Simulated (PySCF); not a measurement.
Level of theory: M06-2X/def2-TZVP // B3LYP-D3(BJ)/def2-SVP (PySCF). Gas-phase values, no solvent. One relaxed conformer stands for a flexible species; it need not be the lowest. Excitations are Tamm–Dancoff values on a coarser integration grid. The basis has no diffuse functions, so Rydberg states are missing or too high.

Reference species (SMILES): `C[N](C)[Al]([N](C)C)[N](C)C` (neutral, multiplicity 1).

```yaml
HOMO: -7.23 eV
brightest of the four lowest singlets (TDA): 5.99 eV
S1 excitation (TDA): 5.17 eV
```

Changed species: `C[N](C)[Al]([I])[I]` (C–N–Al–I torsion 0°) (2 of 3 N(CH3)2 replaced by I; the reference has 0 of 3 N(CH3)2 replaced by I).

**Question.** What does the change do to the HOMO, brightest of the four lowest singlets (TDA) and S1 excitation (TDA)?

**Answer.** the HOMO decreases by 0.87 eV, to -8.10 eV; the brightest of the four lowest singlets (TDA) drops by 0.48 eV, to 5.51 eV; the S1 excitation (TDA) decreases by 0.35 eV, to 4.82 eV.
